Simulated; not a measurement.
Values are calculated unless marked as measured or tabulated.
Species: Fm. Configuration: [Rn] 5f12 7s1.75 7p0.25 (fractional occupations, a model configuration).

Code: a radial shooting solver on a logarithmic mesh with Libxc functionals. Model: non-relativistic Kohn-Sham, LDA (Slater exchange, Perdew-Wang correlation), spin-polarised, spherical densities, point nucleus; open shells are filled with parallel spins first (spin-orbit coupling, left out, can overturn this in heavy ions); relativity is left out, which matters for an element this heavy.

Energy parts (hartree):
total: -31276.6047
kinetic: 31268.6532
electron-nucleus: -74243.9397
Hartree: 12187.4420
exchange-correlation: -488.7603

Orbitals (lengths in bohr, moments of r in powers of bohr; r(max) is where P^2 peaks):
orbital,occ.,eigenvalue (hartree),r(max),<r>,<r^4>
1s up,1,-4387.319,0.01004,0.01512,2.344e-07
1s down,1,-4387.319,0.01004,0.01512,2.344e-07
2s up,1,-773.8283,0.05421,0.06307,0.00003617
2s down,1,-773.8265,0.05421,0.06307,0.00003617
2p up,3,-750.9969,0.04189,0.05312,0.00002229
2p down,3,-750.9958,0.04189,0.05312,0.00002229
3s up,1,-200.1744,0.1458,0.1560,0.001133
3s down,1,-200.1605,0.1458,0.1560,0.001133
3p up,3,-188.7548,0.1363,0.1476,0.0009737
3p down,3,-188.7418,0.1363,0.1476,0.0009737
3d up,5,-167.3457,0.1058,0.1274,0.0006100
3d down,5,-167.3356,0.1058,0.1274,0.0006099
4s up,1,-52.45697,0.3145,0.3282,0.02064
4s down,1,-52.44901,0.3145,0.3282,0.02063
4p up,3,-47.02333,0.3104,0.3261,0.02082
4p down,3,-47.01511,0.3104,0.3261,0.02081
4d up,5,-36.82774,0.2966,0.3193,0.02066
4d down,5,-36.81877,0.2966,0.3193,0.02064
4f up,7,-22.55984,0.2471,0.3005,0.01868
4f down,7,-22.54778,0.2471,0.3004,0.01866
5s up,1,-11.36481,0.6319,0.6622,0.3346
5s down,1,-11.32152,0.6316,0.6619,0.3342
5p up,3,-9.14596,0.6468,0.6853,0.3944
5p down,3,-9.10169,0.6465,0.6850,0.3940
5d up,5,-5.19988,0.6827,0.7474,0.6026
5d down,5,-5.15412,0.6823,0.7473,0.6029
5f up,7,-0.54967,0.7939,1.022,3.361
5f down,5,-0.50727,0.7939,1.029,3.538
6s up,1,-1.47068,1.363,1.519,9.770
6s down,1,-1.44492,1.367,1.525,9.957
6p up,3,-0.87301,1.498,1.726,17.50
6p down,3,-0.85259,1.504,1.736,17.93
7s up,1,-0.13691,3.845,4.509,821.3
7s down,0.75,-0.12804,3.861,4.552,865.5
7p up,0.25,-0.05876,4.981,5.921,2570
7p down,0,-0.05165,5.067,6.079,2929

The highest occupied level is 7p up at -1.599 eV. Summed over all electrons, <r^2> = 105.9 bohr^2, which gives a Langevin (diamagnetic) susceptibility term of -83.9 x 10^-6 cm^3/mol.

Cost: the run behind this took 0.44 s on one thread (processor not recorded).
